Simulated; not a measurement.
Reaction (redistribution): `F[CH2][SnH2][Cl]` + `CB(Cl)N=C=O` → `O=C=[N][SnH2][Cl]` + `CB(Cl)CF`

Computed with an electronic-structure code on PBE0-D4/def2-TZVP structures; ΔE is electronic, products minus reactants. CCSD(T)/CBS adds triple-zeta CCSD(T) − MP2 to the extrapolated MP2 energy (def2 sets, frozen cores). Functionals use def2-TZVPP. B3LYP here is the variant with VWN-RPA as its local correlation; programs differ in this. Elements past krypton have def2 core potentials. For Sn outer-core shells are correlated without core-valence functions, which leaves a few kJ/mol of doubt a bond. Each species was taken in one conformer, which may not be the lowest.

CCSD(T)/CBS gives +16.9 kJ/mol.

**Question.** Another level gave +21.7 kJ/mol. Which?
A. HF/def2-TZVPP
B. CCSD/def2-TZVPP
C. B2PLYP/def2-TZVPP
D. B3LYP/def2-TZVPP

**Answer.** C. B2PLYP 21.7, CCSD/def2-TZVPP 15.3, B3LYP 26.8, HF/def2-TZVPP 6.9 kJ/mol.

Largest T1 diagnostic among the species: 0.015.

From PBE to PBE0 (25 % exact exchange), in def2-TZVPP and without D4, ΔE moves by −6.1 kJ/mol. In def2-TZVPP, CCSD(T) changes the Hartree–Fock value by +10.1 kJ/mol (the triples alone add +1.7 kJ/mol) and MP2 changes it by +11.6 kJ/mol.

CCSD(T)/CBS has its own doubt, a few kJ/mol and more with outer-core shells, so smaller differences from it don't rank the levels.

Wall times of runs on species here (7 to 10 atoms): PBE0-D4/def2-TZVPP single point (4 runs), 1 to 2.5 s each; PBE0-D4/def2-TZVP vibrational analysis (3 runs), 39 s to 2.2 min each. They ran on 4 threads of Arm Neoverse V1 or Intel Xeon Platinum 8488C (where recorded). Some hosts were shared, and the program was a development build.
